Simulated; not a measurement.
Pb III, 80 electrons, occupied as [Hg]. Method: Dirac Kohn-Sham, XLYP, spin-unpolarised, spherical densities, finite nucleus; Fermi nuclear charge, rms radius 5.5012 fm; computed with a radial shooting solver on a logarithmic mesh with Libxc functionals.

Radial electron density D(r) = 4 pi r^2 rho(r):

```
   r/bohr * D(r) (the largest magnitude, 154, reaches the edge; | marks zero)
0.0009665 |   *
 0.001125 |    *
  0.00131 |      *
 0.001537 |       *
  0.00179 |         *
 0.002083 |           *
 0.002425 |              *
 0.002823 |                 *
 0.003287 |                    *
 0.003827 |                        *
 0.004455 |                           *
 0.005186 |                               *
 0.006037 |                                   *
 0.007085 |                                      *
 0.008248 |                                        *
 0.009602 |                                          *
  0.01118 |                                          *
  0.01301 |                                         *
  0.01515 |                                        *
  0.01764 |                                      *
  0.02053 |                                     *
   0.0239 |                                      *
  0.02783 |                                        *
  0.03239 |                                            *
  0.03801 |                                                  *
  0.04426 |                                                     *
  0.05152 |                                                      *
  0.05998 |                                                   *
  0.06982 |                                               *
  0.08129 |                                           *
  0.09463 |                                           *
   0.1102 |                                               *
   0.1282 |                                                  *
   0.1493 |                                                  *
   0.1752 |                                           *
    0.204 |                                  *
   0.2375 |                             *
   0.2764 |                             *
   0.3218 |                                 *
   0.3746 |                                 *
   0.4361 |                            *
   0.5077 |                    *
   0.5911 |              *
   0.6881 |          *
   0.8011 |        *
   0.9401 |       *
    1.094 |      *
    1.274 |    *
    1.483 |  *
    1.727 | *
     2.01 |*
     2.34 |*
    2.724 *
    3.172 *
    3.692 *
    4.333 *
    5.044 *
    5.872 *
    6.836 *
```

D(r) has 4 maxima, at r = 0.0107, 0.0495, 0.137, 0.351 bohr, and minima at 0.0212, 0.0881, 0.251 bohr, inside which lie 2.03, 11.04, 30.13 electrons.

The run behind this needed 0.25 s of wall time on one thread (processor not recorded).
